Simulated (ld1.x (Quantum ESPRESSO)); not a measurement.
**Wu–Cohen TM semilocal dataset for praseodymium (Pr), scalar-relativistic all-electron reference.**

ld1.x (Quantum ESPRESSO) 7.5 was run on this input:

```
&input
   title='Pr', zed=59., rel=1, dft='WC', iswitch=3,
   config='[Xe] 4f3 5d0 6s2 6p0',
   nld=4, rlderiv=4.05, eminld=-5.0, emaxld=5.0, deld=0.02
 /
 &inputp
   pseudotype=1, tm=.true., lloc=2,
   nlcc=.true., new_core_ps=.true.,
   file_pseudopw='Pr.pp', file_wfcaegen='ae.wfc', file_wfcncgen='nc.wfc'
 /
4
5S  1  0   2.00   0.00  1.90  1.90  0.0
5P  2  1   6.00   0.00  1.85  1.85  0.0
4F  4  3   3.00   0.00  1.30  1.30  0.0
5D  3  2   0.00   0.00  3.75  3.75  0.0
 &test
   configts(1)='4f3 5s2 5p6 5d0 6s2 6p0'
 /
```

Command:

```bash
ld1.x < Pr.in > Pr.out
```

Resulting log (shortened: banner, matrices, multipoles, cross overlaps and the repeated all-electron block are left out):

```
Program LD1 v.7.5
     --------------------------- All-electron run ----------------------------

     Pr
     scalar relativistic calculation

     atomic number is 59.00
     dft =WC   lsd =0 sic =0 latt =0  beta=0.20 tr2=1.0E-14
     Exchange-correlation= WC
                           (   1   4  11   4   0   0   0)
     mesh =1255 r(mesh) =  99.23220 a.u. xmin = -7.00 dx = 0.01250
     1 Ry =  13.60569312 eV, c = 137.03599908

     n l     nl                  e(Ry)          e(Ha)          e(eV)
     1 0     1S 1( 2.00)     -3073.1921     -1536.5960    -41812.9083
     2 0     2S 1( 2.00)      -494.3925      -247.1963     -6726.5533
     2 1     2P 1( 6.00)      -442.4253      -221.2127     -6019.5032
     3 0     3S 1( 2.00)      -106.6477       -53.3238     -1451.0156
     3 1     3P 1( 6.00)       -90.1879       -45.0939     -1227.0685
     4 0     4S 1( 2.00)       -21.1862       -10.5931      -288.2533
     4 1     4P 1( 6.00)       -15.8082        -7.9041      -215.0808
     3 2     3D 1(10.00)       -67.0602       -33.5301      -912.4010
     5 0     5S 1( 2.00)        -2.8695        -1.4348       -39.0417
     5 1     5P 1( 6.00)        -1.5778        -0.7889       -21.4672
     4 2     4D 1(10.00)        -8.1170        -4.0585      -110.4368
     4 3     4F 1( 3.00)        -0.0935        -0.0468        -1.2728
     5 2     5D 1( 0.00)        -0.1493        -0.0747        -2.0318
     6 0     6S 1( 2.00)        -0.2559        -0.1279        -3.4817
     6 1     6P 1( 0.00)        -0.0895        -0.0448        -1.2182

     final scf error:  6.9E-15 reached in  34 iterations

     Etot =  -18472.900609 Ry,   -9236.450304 Ha, -251336.616771 eV

     Ekin =   19620.312065 Ry,    9810.156033 Ha,  266947.944935 eV
     Encl =  -44820.730644 Ry,  -22410.365322 Ha, -609817.106693 eV
     Eh   =    7157.254209 Ry,    3578.627105 Ha,   97379.404378 eV
     Exc  =    -429.736239 Ry,    -214.868119 Ha,   -5846.859390 eV

     normalization and overlap integrals

     s(1S/1S) =  1.000000  <r> =   0.0241  <r2> =    0.0008  r(max) =   0.0153
     s(2S/2S) =  1.000000  <r> =   0.1031  <r2> =    0.0125  r(max) =   0.0872
     s(2P/2P) =  1.000000  <r> =   0.0905  <r2> =    0.0100  r(max) =   0.0705
     s(3S/3S) =  1.000000  <r> =   0.2724  <r2> =    0.0848  r(max) =   0.2491
     s(3P/3P) =  1.000000  <r> =   0.2705  <r2> =    0.0848  r(max) =   0.2429
     s(4S/4S) =  1.000000  <r> =   0.6225  <r2> =    0.4373  r(max) =   0.5755
     s(4P/4P) =  1.000000  <r> =   0.6595  <r2> =    0.4946  r(max) =   0.6050
     s(3D/3D) =  1.000000  <r> =   0.2475  <r2> =    0.0722  r(max) =   0.2014
     s(5S/5S) =  1.000000  <r> =   1.5068  <r2> =    2.5544  r(max) =   1.3464
     s(5P/5P) =  1.000000  <r> =   1.7671  <r2> =    3.5503  r(max) =   1.5257
     s(4D/4D) =  1.000000  <r> =   0.7274  <r2> =    0.6142  r(max) =   0.6360
     s(4F/4F) =  1.000002  <r> =   1.2088  <r2> =    2.1537  r(max) =   0.6942
     s(5D/5D) =  1.000000  <r> =   3.3142  <r2> =   13.5766  r(max) =   2.2761
     s(6S/6S) =  1.000000  <r> =   4.4654  <r2> =   22.5738  r(max) =   3.8476
     s(6P/6P) =  1.000000  <r> =   6.1069  <r2> =   42.8473  r(max) =   5.0655

     ------------------------ End of All-electron run ------------------------

     --------------------- Generating NC pseudopotential ---------------------

      Generating local pot.: lloc=2, matching radius rcloc =   3.7500

      Computing core charge for nlcc:

       r > 1.04 : true rho core
      Core charge pseudized with two Bessel functions
      Integrated core pseudo-charge :  24.69

      Wfc   5S  rcut= 1.911  Using Troullier-Martins method

      Wfc   5P  rcut= 1.864  Using Troullier-Martins method

      Wfc   4F  rcut= 1.313  Using Troullier-Martins method

     ------------------- End of pseudopotential generation -------------------

     Computing logarithmic derivative in   4.07036

       Warning: n=3, l=1 expected 1 nodes, found 0
       Setting wfc to zero for this iteration
       (This warning will only be printed once per wavefunction)

     Computing logarithmic derivative in   4.07036
     Computing the partial wave expansion
     R is outside the sphere for l=    0 j= 0.00
     R is outside the sphere for l=    1 j= 0.00
       no projector for channel:   2
     R is outside the sphere for l=    3 j= 0.00

     ---------------------- Testing the pseudopotential ----------------------

     Pr
     scalar relativistic calculation

     atomic number is 59.00   valence charge is 13.00
     dft =WC   lsd =0 sic =0 latt =0  beta=0.20 tr2=1.0E-14
     mesh =1255 r(mesh) =  99.23220 xmin = -7.00 dx = 0.01250

     n l     nl             e AE (Ry)        e PS (Ry)    De AE-PS (Ry)
     4 3     4F   1( 3.00)       -0.09355       -0.09353       -0.00002
     1 0     5S   1( 2.00)       -2.86951       -2.86952        0.00001
     2 1     5P   1( 6.00)       -1.57781       -1.57782        0.00001
     3 2     5D   1( 0.00)       -0.14933       -0.14933        0.00000
     2 0     6S   1( 2.00)       -0.25590       -0.26742        0.01153  !
     3 1     6P   1( 0.00)       -0.08954       -0.08954        0.00000

     eps = 5.1E-15  iter = 21

     Etot =  -18472.900609 Ry,   -9236.450304 Ha, -251336.616771 eV
     Etotps =  -163.453318 Ry,     -81.726659 Ha,   -2223.895683 eV

     Ekin =      74.145682 Ry,      37.072841 Ha,    1008.803398 eV
     Encl =    -183.572354 Ry,     -91.786177 Ha,   -2497.629110 eV
     Ehrt =      81.625492 Ry,      40.812746 Ha,    1110.571396 eV
     Ecxc =     -85.563824 Ry,     -42.781912 Ha,   -1164.155135 eV
     (Ecc =     -68.105308 Ry,     -34.052654 Ha,    -926.619923 eV)
     Epseu=     -50.088314 Ry,     -25.044157 Ha,    -681.486234 eV

     ---------------------- End of pseudopotential test ----------------------
```

ld1.x takes every shell without a wave as core, so the model core holds the 6s electrons as well and exchange and correlation see them twice. This cancels in the reference configuration, but the file is broken for other ones, and its errors say nothing about a proper core correction.

Generation and configuration tests took about 2.5 s on one core of a shared server CPU.
